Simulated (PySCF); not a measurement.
PySCF input (CCSD(T)/cc-pVDZ):

```python
from pyscf import gto, scf, mp, cc as ccmod

mol = gto.M(
    atom='''
    P     1.23783151   -0.01437663   -0.01218428
    P    -1.23783151    0.01437663    0.01218428
    O     0.01288731    1.10581896    0.00446246
    O    -0.01288731   -1.10581896   -0.00446246
    ''',
    basis='cc-pvdz',
    charge=0,
    spin=0,
    verbose=4,
)

mf = scf.RHF(mol)
mf.conv_tol = 1e-10
mf.max_cycle = 100
mf.kernel()
mp2 = mp.MP2(mf, frozen=12).run()
cc = ccmod.CCSD(mf, frozen=12)
cc.max_cycle = 100
cc.kernel()
et = cc.ccsd_t()
print(f'E(CCSD(T)) = {cc.e_tot + et:.9f}')
```

End of the output:

```
Extra cycle  E= -831.152229367049  delta_E= -1.36e-12  |g|= 5.02e-07  |ddm|= 1.24e-06
converged SCF energy = -831.152229367049

******** <class 'pyscf.mp.mp2.RMP2'> ********
nocc = 11, nmo = 52
frozen orbitals 12
E(RMP2) = -831.769232312213  E_corr = -0.617002945164074
E(SCS-RMP2) = -831.746381439833  E_corr = -0.594152072783814
E_corr(same-spin) = -0.168751686245856
E_corr(oppo-spin) = -0.448251258918219

******** <class 'pyscf.cc.ccsd.CCSD'> ********
CC2 = 0
CCSD nocc = 11, nmo = 52
frozen orbitals 12
max_cycle = 100
direct = 0
conv_tol = 1e-07
conv_tol_normt = 1e-05
diis_space = 6
diis_start_cycle = 0
diis_start_energy_diff = 1e+09
Init t2, MP2 energy = -831.769232317665  E_corr(MP2) -0.61700295061565
Init E_corr(CCSD) = -0.617002950615765
cycle = 1  E_corr(CCSD) = -0.595764961098047  dE = 0.0212379895  norm(t1,t2) = 0.0861777
cycle = 2  E_corr(CCSD) = -0.622199833381911  dE = -0.0264348723  norm(t1,t2) = 0.0383617
cycle = 3  E_corr(CCSD) = -0.61990944312394  dE = 0.00229039026  norm(t1,t2) = 0.0161531
cycle = 4  E_corr(CCSD) = -0.62282794592165  dE = -0.0029185028  norm(t1,t2) = 0.00703774
cycle = 5  E_corr(CCSD) = -0.623222091688876  dE = -0.000394145767  norm(t1,t2) = 0.00162276
cycle = 6  E_corr(CCSD) = -0.623045995636324  dE = 0.000176096053  norm(t1,t2) = 0.000616287
cycle = 7  E_corr(CCSD) = -0.623030119312343  dE = 1.5876324e-05  norm(t1,t2) = 0.000178248
cycle = 8  E_corr(CCSD) = -0.623047455976424  dE = -1.73366641e-05  norm(t1,t2) = 6.34968e-05
cycle = 9  E_corr(CCSD) = -0.623044019680388  dE = 3.43629604e-06  norm(t1,t2) = 2.30341e-05
cycle = 10  E_corr(CCSD) = -0.623044007818803  dE = 1.18615848e-08  norm(t1,t2) = 6.44206e-06
CCSD converged
E(CCSD) = -831.7752733748679  E_corr = -0.6230440078188031
CCSD(T) correction = -0.0283738628375691
E(CCSD(T)) = -831.803647238
```
